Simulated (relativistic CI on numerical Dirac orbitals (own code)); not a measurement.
**Slater and spin-orbit integrals, Am91+**

Method of calculation: Dirac-Coulomb-Breit CI, separate exchange-only KLI orbitals for each configuration, QED by a radiative potential, unscaled Slater integrals (own radial code, finite nucleus).

Slater integrals F^k, G^k are unscaled and averaged over j, outside the closed core 1s2; ζ comes from projecting the Hamiltonian with its Breit term on Σ l·s of the shell.

- 2s2p: G^1(2s,2p) = 2.1147e+06, ζ(2p) = 2.6083e+07 cm⁻¹; <r>(2s) = 0.05189, <r^2>(2s) = 0.003251, <r>(2p) = 0.04802, <r^2>(2p) = 0.002852 (bohr units).
- 2p²: F^2(2p,2p) = 1.9056e+06, ζ(2p) = 2.606e+07 cm⁻¹; <r>(2p) = 0.04806, <r^2>(2p) = 0.002855 (bohr units).
- 2p3s: ζ(2p) = 2.629e+07, G^1(2p,3s) = 221780 cm⁻¹; <r>(2p) = 0.04793, <r^2>(2p) = 0.002842, <r>(3s) = 0.1241, <r^2>(3s) = 0.01774 (bohr units).

Averages of the first 10 configurations, taken without configuration mixing, which lowers the lowest level and can move excited configurations by several eV; other configurations of the list can lie among them:

| Configuration | Parity | States | Average energy above the lowest level (eV) |
| --- | --- | --- | --- |
| 2s² | even | 1 | 12.7 |
| 2s2p | odd | 12 | 3543.4 |
| 2p² | even | 15 | 7163.1 |
| 2p3s | odd | 12 | 23731.1 |
| 2p3p | even | 36 | 24787.6 |
| 2s3s | even | 4 | 20153.1 |
| 2s3p | odd | 12 | 21220.0 |
| 2s3d | even | 20 | 21953.3 |
| 2s4s | even | 4 | 26937.9 |
| 2s4p | odd | 12 | 27378.8 |

The run behind this took 0.36 s of wall time on one thread (processor not recorded).
